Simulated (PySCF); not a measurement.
# Broadened absorption spectrum of C6H10NP

Species: C₆H₁₀NP.
InChI=1S/C6H10NP/c1-3-7-4-6(2)8-5-7/h4-5H,3H2,1-2H3

Computed with PySCF, TDDFT wB97X-D/def2-SVPD, vertical, gas phase, core orbitals frozen in the response. The structure is a single GFN2-xTB conformer in the gas phase; no vibrational or solvent corrections. Torsions of this conformer, `[CH3:1][CH2:2][n:3]1[cH:4][p:5][c:6]([CH3:7])[cH:8]1`: C1–C2–N3–C4 -87°.

Computed states:

```tsv
state	E (eV)	f
S1	5.48	0.128
S2	5.60	0.024
S3	6.13	0.0018
S4	6.17	0.015
S5	6.40	0.146
S6	6.51	0.019
S7	6.76	0.040
S8	6.93	0.085
```

Each state is given a Gaussian of 0.25 eV full width at half maximum, with ε(max) = 2.175×10⁸ f / Δν̃ (Δν̃ the width in cm⁻¹). The cross-section is σ = 3.8235×10⁻²¹ ε cm², given in Mb (10⁻¹⁸ cm²). The width is an assumption, not a result. The curve ends short of the highest state used, and states not computed would add to its high-energy end.

**Question.** Give the broadened spectrum and its maxima.

**Answer.** 
(E (eV), σ (Mb)): (5.11, 0.12), (5.13, 0.22), (5.16, 0.55), (5.19, 1.24), (5.22, 2.59), (5.25, 5.00), (5.28, 8.92), (5.30, 12.55), (5.33, 19.64), (5.36, 28.42), (5.39, 38.08), (5.42, 47.28), (5.45, 54.46), (5.48, 58.27), (5.50, 58.56), (5.53, 55.65), (5.56, 49.41), (5.59, 41.09), (5.62, 32.08), (5.65, 23.59), (5.67, 18.60), (5.70, 12.42), (5.73, 7.84), (5.76, 4.67), (5.79, 2.64), (5.82, 1.42), (5.84, 0.94), (5.87, 0.56), (5.90, 0.50), (5.93, 0.68), (5.96, 1.11), (5.99, 1.81), (6.01, 2.44), (6.04, 3.62), (6.07, 5.07), (6.10, 6.78), (6.13, 8.83), (6.16, 11.45), (6.19, 15.05), (6.21, 18.25), (6.24, 24.53), (6.27, 32.66), (6.30, 42.13), (6.33, 51.74)

Maxima: 226 nm (5.49 eV), ε about 15000, made up of S1 (89%) and S2 (11%) (ε in L mol⁻¹ cm⁻¹; maxima over ε = 5, shares over 10%). At its high-energy end, 6.33 eV, the curve is still rising (ε about 14000, from S5).

**Question.** What would ε be at 5.49 eV, the highest of these maxima, with half the width (0.125 eV)?

**Answer.** About 27900 L mol⁻¹ cm⁻¹ against 15300, a factor of about 1.8; a lone state at its own centre would give exactly 2.

**Question.** On this curve, what absorbance would a 10⁻⁵ mol/L sample give at 222 nm over a 1 cm path?

**Answer.** 222 nm is 5.585 eV, where ε is about 11000 L mol⁻¹ cm⁻¹, so A = ε c l ≈ 0.11 (Beer–Lambert, with the gas-phase spectrum and the assumed width).

**Question.** Coming from long wavelengths, where does ε first pass 100 L mol⁻¹ cm⁻¹?

**Answer.** At about 241 nm (5.15 eV), 0.33 eV below S1.

Timing: the TDDFT wB97X-D/def2-SVPD run behind this (18 atoms in its input) needed 49 s (wall time) on one thread of Intel Xeon Platinum 8559C, with a peak memory of 1.1 GiB. The host was shared with other jobs.
